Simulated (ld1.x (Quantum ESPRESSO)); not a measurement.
Te: RRKJ pseudisation with BLYP, scalar-relativistic reference atom.

```
Element                 : Te
Generator               : ld1.x (Quantum ESPRESSO) 7.5
Type                    : norm-conserving RRKJ (Kleinman–Bylander form)
Functional              : BLYP
Relativity              : scalar-relativistic
Frozen core             : [Kr] 4d10
Valence charge          : 6
Reference configuration : 5s2 5p3 (charge +1)
Partial waves           : 5s (bound): rc 1.80 bohr; 5d channel at 0.05 Ry: rc 1.60 bohr; 5p (bound): rc 1.75 bohr
Local potential         : the p channel
Core correction         : Bessel-smoothed model core, default radius (core density twice the valence density)
rho0                    : 0.001
```

**Question.** Does this generation succeed?

**Answer.** No. ld1.x (Quantum ESPRESSO) 7.5 stopped with "compute_chi: n is too large": the Bessel-function wave could not be built (negative determinant in compute_phi), and the routine for χ then failed on it.

Timing: the run behind this lasted 0.12 s of wall time on one thread (processor not recorded).
